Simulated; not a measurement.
Cr IV, 21 electrons, occupied as [Ar] 3d3. All-electron calculation, non-relativistic Kohn-Sham, Wu-Cohen GGA, spin-unpolarised, spherical densities, point nucleus. Program: a radial shooting solver on a logarithmic mesh with Libxc functionals.

Normalised radial functions P(r) = r R(r), r in bohr:

```
   r/bohr * 2p, o 3p (the largest magnitude, 1.9, reaches the edge; | marks zero, & curves that meet)
 0.002097                             &
 0.002365                             &
 0.002666                             &
 0.003006                             &
 0.003389                             &
 0.003821                             &
 0.004309                             &
 0.004858                             &
 0.005477                             &
 0.006176                             &
 0.006963                             &
 0.007851                             &
 0.008852                             &
 0.009981                             o*
  0.01125                             o*
  0.01269                             o*
  0.01431                             o*
  0.01613                             o*
  0.01819                             |o*
   0.0205                             |o*
  0.02312                             |o*
  0.02607                             |o *
  0.02939                             |o  *
  0.03314                             | o *
  0.03736                             | o  *
  0.04212                             | o   *
   0.0475                             |  o    *
  0.05355                             |  o     *
  0.06038                             |   o      *
  0.06808                             |    o       *
  0.07676                             |    o         *
  0.08654                             |     o          *
  0.09836                             |      o           *
   0.1109                             |      o             *
    0.125                             |       o              *
    0.141                             |       o                *
    0.159                             |       o                 *
   0.1792                             |       o                  *
   0.2021                             |      o                   *
   0.2278                             |     o                    *
   0.2569                             |    o                   *
   0.2896                             |  o                   *
   0.3266                             o                    *
   0.3682                          o  |                 *
   0.4151                       o     |              *
   0.4681                     o       |           *
   0.5278                  o          |        *
    0.595                o            |     *
   0.6709              o              |   *
   0.7564             o               |  *
   0.8529             o               |*
   0.9616              o              |*
    1.084                o            *
    1.222                  o          *
    1.378                    o        *
    1.554                      o      *
    1.752                        o    *
    1.976                          o  *
    2.228                           o *
    2.511                            o*
    2.832                            o*
    3.193                             &
      3.6                             &
    4.059                             &
```

2p: eigenvalue -599.51 eV, 0 radial nodes, <r> = 0.261 bohr, 90 % of the charge inside 0.428 bohr. 3p: eigenvalue -83.429 eV, 1 radial node at r = 0.331 bohr, <r> = 0.941 bohr, 90 % of the charge inside 1.44 bohr.

The calculation behind this needed 0.07 s on one thread (processor not recorded).
